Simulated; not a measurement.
Stepwise reaction of `[CH3][Ge]([F])([F])[Cl]` with water, as a gas-phase model of exchange steps in deposition or etching. ΔE in kJ/mol; ΔG adds harmonic PBE0-D4 terms to CCSD(T)/CBS, at 1 bar.

Isolated molecules relaxed with PBE0-D4/def2-TZVP; ΔE leaves out vibrations. CCSD(T)/CBS adds triple-zeta CCSD(T) − MP2 to the extrapolated MP2 energy (def2 sets, frozen cores). This one scheme is used for every species. DFT in def2-TZVPP. B3LYP here is the variant with VWN-RPA as its local correlation; programs differ in this. For Ge outer-core shells are correlated without core-valence functions, which leaves a few kJ/mol of doubt a bond. Scalar relativity is left out up to krypton. Each species was taken in one conformer, which may not be the lowest.

| step | reaction | PBE-D4 | B3LYP-D4 | ωB97M-V | CCSD(T)/CBS | ΔG(600 K) |
| --- | --- | --- | --- | --- | --- | --- |
| 2 | `[CH3][Ge]([OH])([F])[Cl]` + H₂O → `[CH3][Ge]([OH])([OH])[Cl]` + H–F | 30.5 | 32.3 | 32.1 | 27.3 | 27.3 |

Question: Give the row of step 1, `[CH3][Ge]([F])([F])[Cl]` + H₂O → `[CH3][Ge]([OH])([F])[Cl]` + H–F. (Estimate.)

Answer: Computed: 
```
step                                                            reaction  PBE-D4  B3LYP-D4  ωB97M-V  CCSD(T)/CBS  ΔG(600 K)
   1  `[CH3][Ge]([F])([F])[Cl]` + H₂O → `[CH3][Ge]([OH])([F])[Cl]` + H–F    22.8      24.0     23.9         19.9       21.1
```

Question: By hand: ΔE of the 2 steps together at CCSD(T)/CBS.

Answer: (19.9) + (27.3) = 47.2 kJ/mol, or 23.6 kJ/mol a step.

In ΔE each step is higher than the one before. All are uphill at CCSD(T)/CBS. ΔG lies between 21.1 and 27.3 kJ/mol a step. PBE-D4 differs from CCSD(T)/CBS by 2.9 to 3.2 kJ/mol a step. Isolated molecules leave out the surface, adducts and barriers. Largest T1 diagnostic: 0.011.

Wall times of runs on species here (2 to 10 atoms): PBE-D4/def2-TZVPP single point (5 runs), 0.2 to 6.5 s each on 2 to 4 threads; B3LYP-D4/def2-TZVPP single point (5 runs), 0.25 to 40 s each on 2 to 4 threads; wB97M-V/def2-TZVPP single point (5 runs), 0.55 to 29 s each on 2 to 4 threads; PBE0-D4/def2-TZVP vibrational analysis (5 runs), 0.8 s to 3.1 min each on 2 to 4 threads, plus one NVIDIA H100 GPU for one of the runs. The processor was AMD EPYC 7R13 (where recorded). Some hosts and some GPUs were shared with other jobs. The program was a development build.
